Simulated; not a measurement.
Reactions of `NB[SiH2][SeH]`.

Calculated with an electronic-structure code (gas phase, PBE0-D4/def2-TZVP geometries, no zero-point term in ΔE). CCSD(T)/CBS is the MP2 limit (def2-TZVPP, def2-QZVPP) plus CCSD(T) − MP2 in def2-TZVPP, frozen cores. This one scheme is used for every species. DFT in def2-TZVPP. For Br, Se outer-core shells are correlated without core-valence functions, which leaves a few kJ/mol of doubt a bond. Scalar relativity is left out up to krypton. One conformer a species, not always the lowest. Close contacts that the SMILES don't draw, and that count in the energies: Se···B 2.28 Å in `C#CB[SiH2][SeH]`.

```tsv
reaction	B2PLYP (kcal/mol)	CCSD/CBS(def2) (kcal/mol)	MP2/CBS(def2) (kcal/mol)	CCSD(T)/CBS(def2) (kcal/mol)
`NB[SiH2][SeH]` + HBr → `[SiH3][SeH]` + `NBBr`	-23.4	-23.1	-24.8	-22.7
`NB[SiH2][SeH]` + `C#C[SiH](F)Cl` → `C#CB[SiH2][SeH]` + `N[SiH](F)Cl`	13.1	13.5	9.4	12.0
`NB[SiH2][SeH]` + `C=C([SiH3])CCl` → `C=C([SiH3])BN` + `ClC[SiH2][SeH]`	-13.4	-13.5	-14.4	-13.3
`NB[SiH2][SeH]` + `C=S` → `S=C[SiH2][SeH]` + `BN`	-3.8	-3.3	-5.4	-3.4
`NB[SiH2][SeH]` + H₂S → `SB[SiH2][SeH]` + NH₃	10.9	10.1	8.6	9.4
`NB[SiH2][SeH]` + H–F → `NBF` + `[SiH3][SeH]`	-37.5	-35.0	-34.2	-33.9
`NB[SiH2][SeH]` → `NB[SeH]` + `[SiH2]`	51.5	52.1	56.9	53.3
`NB[SiH2][SeH]` + `C=CCO` → `C=C[SiH2]BN` + `OC[SeH]`	19.6	20.9	20.9	20.4
`NB[SiH2][SeH]` + H₂S → `S[SiH2][SeH]` + `BN`	-17.4	-17.1	-19.4	-17.0
`NB[SiH2][SeH]` + PH₃ → `P[SiH2][SeH]` + `BN`	-8.4	-8.5	-10.2	-8.6
```

Largest T1 diagnostic: 0.016, for `C=S`.

Wall times of runs on species here (2 to 13 atoms): PBE0-D4/def2-TZVPP single point (26 runs), 0.15 to 4.6 s each; PBE0-D4/def2-TZVP relaxation (26 runs), 0.6 s to 2.6 min each; MP2/def2-QZVPP single point (17 runs), 7.5 to 48 s each; PBE0-D4/def2-TZVP vibrational analysis (21 runs), 0.9 s to 3.3 min each. They ran on 2 to 4 threads of various AMD EPYC, Arm Neoverse and Intel Xeon processors (where recorded). Some hosts were shared, so the times are rough. The program was a development build.
